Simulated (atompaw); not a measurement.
## Plane-wave convergence, PAW (atompaw) potential for Ta

Ta, PAW, made with atompaw 4.2.0.5 (LDA (PW92), scalar-relativistic). Core [Kr] 4d10 4f14, reference 5s2 5p6 5d3 6s2 6p0. Waves: 5s (bound); 6s (bound); 5p (bound); 6p (bound, empty); 5d (bound); 5d channel at 2.35 Ry. Local part: bessel scheme, radius 1.55 bohr. Core correction: smooth core density matched at 1.30 bohr. Augmentation charge: sinc compensation charge, radius 1.70 bohr; PAW radius 1.90 bohr; waves and projectors: bloechl.

The pseudo-atom Hamiltonian at the reference potential is diagonalised in spherical Bessel functions j_l(qr) that vanish at 20 bohr, with q² up to the cutoff. All-electron valence levels (Ry): 5s -5.3796, 6s -0.4125, 5p -2.9078, 6p -0.1086, 5d -0.2780.

Q: How do the lowest levels (Ry) of each channel move with the cutoff, and are there ghosts?

A:

```json
{"cutoff (Ry)": "8", "s #1": "-5.1056", "s #2": "-0.3805", "s #3": "0.0062", "p #1": "-2.3264", "p #2": "-0.0695", "d #1": "-0.0975", "f #1": "0.1085", "Σ f·Δε (mRy)": "4641.7"}
{"cutoff (Ry)": "12", "s #1": "-5.3218", "s #2": "-0.4080", "s #3": "0.0033", "p #1": "-2.7019", "p #2": "-0.0924", "d #1": "-0.1958", "f #1": "0.1085", "Σ f·Δε (mRy)": "1607.1"}
{"cutoff (Ry)": "18", "s #1": "-5.3756", "s #2": "-0.4123", "s #3": "0.0029", "p #1": "-2.8715", "p #2": "-0.1052", "d #1": "-0.2605", "f #1": "0.1085", "Σ f·Δε (mRy)": "278.6"}
{"cutoff (Ry)": "30", "s #1": "-5.3796", "s #2": "-0.4124", "s #3": "0.0029", "p #1": "-2.9071", "p #2": "-0.1085", "d #1": "-0.2775", "f #1": "0.1085", "Σ f·Δε (mRy)": "5.9"}
{"cutoff (Ry)": "40", "s #1": "-5.3796", "s #2": "-0.4125", "s #3": "0.0029", "p #1": "-2.9077", "p #2": "-0.1086", "d #1": "-0.2780", "f #1": "0.1085", "Σ f·Δε (mRy)": "0.4"}
{"cutoff (Ry)": "50", "s #1": "-5.3796", "s #2": "-0.4125", "s #3": "0.0029", "p #1": "-2.9078", "p #2": "-0.1086", "d #1": "-0.2780", "f #1": "0.1085", "Σ f·Δε (mRy)": "0.1"}
{"cutoff (Ry)": "400", "s #1": "-5.3796", "s #2": "-0.4125", "s #3": "0.0029", "p #1": "-2.9078", "p #2": "-0.1086", "d #1": "-0.2780", "f #1": "0.1085", "Σ f·Δε (mRy)": "0.0"}
```

Result: no extra level below or beside the all-electron valence levels (s, p, d, f tested); 10 mRy is reached at 30 Ry and 1 mRy at 40 Ry.

Timing: the atompaw run behind this took 23 s of wall time on one thread (processor not recorded).
